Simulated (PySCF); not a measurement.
Isomers of CH7BN2. All species are isolated molecules in the gas phase. One relaxed conformer stands for each flexible species; it need not be the lowest. Strings in code marks are SMILES.

The HOMO from two functionals at the same geometries (B3LYP-D3(BJ)/def2-TZVP), both in PySCF: PBE-D3(BJ)/def2-TZVP and B3LYP-D3(BJ)/def2-TZVP. B3LYP has the VWN-RPA correlation part, as in Gaussian. 

```
species                        B3LYP-D3(BJ)/def2-TZVP (eV)
-----------------------------  ---------------------------
`C(BN)N`                                             -6.25
`C(B)(N)N`                                           -6.68
`NBNC` (C–N–B–N torsion 180°)                        -6.22
`N(CN)B`                                             -7.06
```

Q: What does PBE-D3(BJ)/def2-TZVP give for each?

A: 
- `C(BN)N`: -4.97
- `C(B)(N)N`: -5.44
- `NBNC` (C–N–B–N torsion 180°): -5.10
- `N(CN)B`: -5.83
Over these rows, drawn at random from the members with no instability flagged (it was tested for open shells, ions and some series alone), PBE minus B3LYP-D3(BJ): mean +1.22 eV, from +1.12 eV to +1.28 eV.
